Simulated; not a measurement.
The numbers below are computed, except where a source is named.
The californium ion Cf10+, 88 electrons, occupied as [Hg] 5f6 6p2.

Code: a radial shooting solver on a logarithmic mesh with Libxc functionals. Model: non-relativistic Kohn-Sham, PBE, spin-polarised, spherical densities, point nucleus; open shells are filled with parallel spins first (spin-orbit coupling, left out, can overturn this in heavy ions); relativity is left out, which matters for an element this heavy.

Energy parts (eV):
| part | energy |
|---|---|
| total | -810776.32 |
| kinetic | 810633.17 |
| electron-nucleus | -1909737.99 |
| Hartree | 301317.64 |
| exchange-correlation | -12989.13 |

Orbitals (lengths in bohr, moments of r in powers of bohr; <r^-3> diverges for s and p1/2; r(max) is where P^2 peaks):
| orbital | occ. | eigenvalue (eV) | <r^2> | <r^-3> | r(max) |
|---|---|---|---|---|---|
| 1s up | 1 | -114708.1 | 0.0003177 | - | 0.01024 |
| 1s down | 1 | -114708.0 | 0.0003177 | - | 0.01024 |
| 2s up | 1 | -20283.55 | 0.004855 | - | 0.05532 |
| 2s down | 1 | -20283.39 | 0.004855 | - | 0.05532 |
| 2p up | 3 | -19672.18 | 0.003559 | 34280 | 0.04278 |
| 2p down | 3 | -19672.02 | 0.003559 | 34280 | 0.04278 |
| 3s up | 1 | -5336.408 | 0.02897 | - | 0.1489 |
| 3s down | 1 | -5334.919 | 0.02897 | - | 0.1489 |
| 3p up | 3 | -5033.144 | 0.02634 | 7868 | 0.1393 |
| 3p down | 3 | -5031.752 | 0.02634 | 7870 | 0.1393 |
| 3d up | 5 | -4466.418 | 0.01980 | 1442 | 0.1083 |
| 3d down | 5 | -4465.373 | 0.01980 | 1443 | 0.1083 |
| 4s up | 1 | -1506.218 | 0.1272 | - | 0.3220 |
| 4s down | 1 | -1505.570 | 0.1271 | - | 0.3221 |
| 4p up | 3 | -1363.026 | 0.1268 | 2098 | 0.3181 |
| 4p down | 3 | -1362.329 | 0.1267 | 2099 | 0.3181 |
| 4d up | 5 | -1095.209 | 0.1238 | 356.5 | 0.3046 |
| 4d down | 5 | -1094.392 | 0.1236 | 356.5 | 0.3047 |
| 4f up | 7 | -721.8151 | 0.1119 | 95.26 | 0.2550 |
| 4f down | 7 | -720.5970 | 0.1117 | 95.26 | 0.2552 |
| 5s up | 1 | -451.3705 | 0.5130 | - | 0.6497 |
| 5s down | 1 | -446.5619 | 0.5104 | - | 0.6486 |
| 5p up | 3 | -393.1843 | 0.5504 | 537.8 | 0.6655 |
| 5p down | 3 | -388.2129 | 0.5474 | 542.3 | 0.6642 |
| 5d up | 5 | -289.6511 | 0.6510 | 79.17 | 0.7027 |
| 5d down | 5 | -284.3425 | 0.6466 | 80.02 | 0.7008 |
| 6s up | 1 | -173.5874 | 2.016 | - | 1.300 |
| 6s down | 1 | -167.9704 | 2.051 | - | 1.304 |
| 5f up | 6 | -164.5414 | 0.9815 | 14.36 | 0.7999 |
| 5f down | 0 | -158.7242 | 0.9794 | 14.55 | 0.7955 |
| 6p up | 2 | -153.0983 | 2.280 | 131.7 | 1.376 |
| 6p down | 0 | -147.8318 | 2.334 | 127.2 | 1.383 |

The highest occupied level is 6p up at -153.10 eV. The configuration is held as typed, so some empty levels lie below it. The density falls to 0.001 e/bohr^3 at r = 2.69 bohr. Summed over all electrons, <r^2> = 29.58 bohr^2, which gives a Langevin (diamagnetic) susceptibility term of -23.4 x 10^-6 cm^3/mol.

The calculation behind this needed 0.27 s (wall time) on one thread (processor not recorded).
